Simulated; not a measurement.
Reactions of BFH$_{7}$NSi$_{2}$, SMILES `BN([SiH3])[SiH2]F`.

Isolated molecules relaxed with PBE0-D4/def2-TZVP; ΔE leaves out vibrations. CCSD(T)/CBS is the MP2 limit (def2-TZVPP, def2-QZVPP) plus CCSD(T) − MP2 in def2-TZVPP, frozen cores. This one scheme is used for every species, atoms too. No spin–orbit coupling; open shells (•) take unrestricted orbitals. Spin–orbit coupling would lower the free atoms: a little for F. Bonds to Ga, Se, Zn are less sure, by a few kJ/mol each and by 10 to 20 or more in all where they break to atoms, as the def2 sets lack core-valence functions. Scalar relativity is left out up to krypton. Each species was taken in one conformer, which may not be the lowest.

**Question.** Order these by ΔE at CCSD(T)/CBS, lowest first. (Estimate.)
A. `BN([SiH3])[SiH2]F` + `CC1C[SiH2]1` → `F[SiH2]C1C[SiH2]1` + `BN(C)[SiH3]`
B. `BN([SiH3])[SiH2]F` + `COC[SeH]` → `F[SiH2]OC[SeH]` + `BN(C)[SiH3]`
C. `BN([SiH3])[SiH2]F` + `C[NH][GaH2]` → `B[NH][GaH2]` + `CN([SiH3])[SiH2]F`
D. `BN([SiH3])[SiH2]F` → F• + `BN([SiH2])[SiH3]`•
E. `BN([SiH3])[SiH2]F` + `[CH3][Zn][NH2]` → `[BH2][Zn][NH2]` + `CN([SiH3])[SiH2]F`
F. `BN([SiH3])[SiH2]F` + `CC[SeH]` → `[SiH3]C[SeH]` + `BN(C)[SiH2]F`
G. `BN([SiH3])[SiH2]F` → `B[N][SiH3]`• + `F[SiH2]`•
H. `BN([SiH3])[SiH2]F` + `Cl[SiH2][SeH]` → `B[Se][SiH2]Cl` + `F[SiH2]N[SiH3]`

**Answer.** B (-55.4 kJ/mol), C (-12.1 kJ/mol), H (+25.8 kJ/mol), A (+69.3 kJ/mol), F (+78.9 kJ/mol), E (+208.0 kJ/mol), G (+474.3 kJ/mol), D (+671.8 kJ/mol).

Largest T1 diagnostic: 0.026, for `B[N][SiH3]`•, so its coupled-cluster energy is less sure.

Wall times of runs on species here (4 to 13 atoms): PBE0-D4/def2-TZVPP single point (20 runs), 1.3 to 7.5 s each on 2 to 4 threads; CCSD(T)/def2-TZVPP single point (18 runs), 2 s to 19 min each on 2 to 4 threads, plus one NVIDIA H100 GPU for one of the runs. They ran on various AMD EPYC, Arm Neoverse and Intel Xeon processors (where recorded). Some hosts and some GPUs were shared with other jobs. The program was a development build.
